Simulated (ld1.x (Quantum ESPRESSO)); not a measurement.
# Configuration tests for vanadium (V) (ultrasoft)

```json
{
 "Element": "V",
 "Generator": "ld1.x (Quantum ESPRESSO) 7.5",
 "Type": "ultrasoft",
 "Functional": "PBE",
 "Relativity": "fully relativistic",
 "Frozen core": "[Ne]",
 "Valence charge": "13",
 "Reference configuration": "3s2 3p6 3d3 4s2 4p0",
 "Partial waves": "3s (bound): rcut 1.35, rcutus 1.55 bohr; 4s (bound): rcut 1.35, rcutus 1.55 bohr; 3p (bound): rcut 1.50, rcutus 1.85 bohr; 4p (bound, empty): rcut 1.50, rcutus 1.85 bohr; 3d (bound): rcut 0.85, rcutus 1.15 bohr; 3d channel at 1.4 Ry: rcut 0.85, rcutus 1.15 bohr",
 "Local potential": "all-electron potential smoothed inside 0.85 bohr (lloc = -2)",
 "Core correction": "Bessel-smoothed model core inside 1.15 bohr",
 "Augmentation charge": "PSQ, inside the norm-conserving radii"
}
```

Open shells are filled in proportion to 2j + 1 (rel_dist='average').

Energies are relative to the spin-unpolarised reference configuration 3s2 3p6 3d3 4s2 4p0; without spin polarisation the order of configurations can differ from experiment.

Its overlap operator is not positive definite in a basis up to 400 Ry (lowest eigenvalue p1/2 -0.86, p3/2 -0.82), so the file is unfit for use: the generalised eigenproblem breaks down once the basis is large enough, and its test numbers describe a broken file.

```
valence configuration  charge  ΔE all-electron (eV)  error AE − PS (meV)
  3s2 3p6 3d3 4s1 4p0      +1                 7.735                 +1.3
  3s2 3p6 3d3 4s0 4p0      +2                22.031                 +3.1
  3s2 3p6 3d2 4s0 4p0      +3                50.928                 +193
  3s2 3p6 3d2 4s2 4p1       0                 5.777                 +161
  3s2 3p5 3d3 4s2 4p0      +1                50.951                 +269
  3s2 3p6 3d3 4s1 4p1       0                 3.347                 -2.0
  3s2 3p6 3d3 4s0 4p2       0                 6.854                 -9.9
```

Levels in the configuration 3s2 3p6 3d3 4s1 4p0:

| level | all-electron (eV) | pseudo (eV) |
| --- | --- | --- |
| 3s j=1/2 | -77.822 | -77.858 |
| 3p j=1/2 | -52.197 | -52.229 |
| 3p j=3/2 | -51.367 | -51.398 |
| 3d j=3/2 | -12.674 | -12.697 |
| 3d j=5/2 | -12.606 | -12.629 |
| 4s j=1/2 | -10.899 | -10.897 |

The ghost test of this file was not conclusive.

Cost: the run behind this took 2.6 s of wall time on one thread (processor not recorded).
